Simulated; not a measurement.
All-electron atom: Th63+ in [Ar] 3d9. All-electron calculation, Dirac Kohn-Sham, relativistic LDA (MacDonald-Vosko exchange, VWN5 correlation), spin-unpolarised, spherical densities, finite nucleus; open shells fill j = l - 1/2 first; Fermi nuclear charge, rms radius 5.7848 fm. Program: a radial shooting solver on a logarithmic mesh with Libxc functionals.

Radial electron density D(r) = 4 pi r^2 rho(r):

```
   r/bohr * D(r) (the largest magnitude, 166, reaches the edge; | marks zero)
0.0007715 |    *
0.0008561 |    *
0.0009576 |     *
 0.001063 |      *
 0.001188 |       *
 0.001319 |        *
 0.001475 |          *
 0.001637 |           *
 0.001831 |             *
 0.002031 |               *
 0.002272 |                 *
 0.002541 |                    *
  0.00282 |                      *
 0.003154 |                         *
   0.0035 |                           *
 0.003914 |                              *
 0.004343 |                                 *
 0.004858 |                                   *
  0.00539 |                                      *
 0.006029 |                                        *
  0.00669 |                                          *
 0.007483 |                                           *
 0.008303 |                                            *
 0.009287 |                                            *
  0.01039 |                                            *
  0.01153 |                                           *
  0.01289 |                                          *
  0.01431 |                                        *
    0.016 |                                       *
  0.01775 |                                      *
  0.01986 |                                      *
  0.02204 |                                       *
  0.02465 |                                         *
  0.02735 |                                           *
  0.03059 |                                               *
  0.03421 |                                                  *
  0.03796 |                                                     *
  0.04246 |                                                      *
  0.04712 |                                                      *
   0.0527 |                                                   *
  0.05848 |                                                *
  0.06541 |                                            *
  0.07258 |                                         *
  0.08118 |                                       *
  0.09007 |                                       *
   0.1007 |                                         *
   0.1118 |                                           *
    0.125 |                                            *
   0.1399 |                                          *
   0.1552 |                                      *
   0.1736 |                              *
   0.1926 |                      *
   0.2154 |              *
    0.239 |        *
   0.2674 |   *
   0.2967 | *
   0.3318 |*
   0.3682 *
   0.4118 *
    0.457 *
   0.5111 *
```

D(r) has 3 maxima, at r = 0.00921, 0.0435, 0.123 bohr, and minima at 0.0191, 0.0838 bohr, inside which lie 2.08, 11.25 electrons.

The calculation behind this needed 0.07 s of wall time on one thread (processor not recorded).
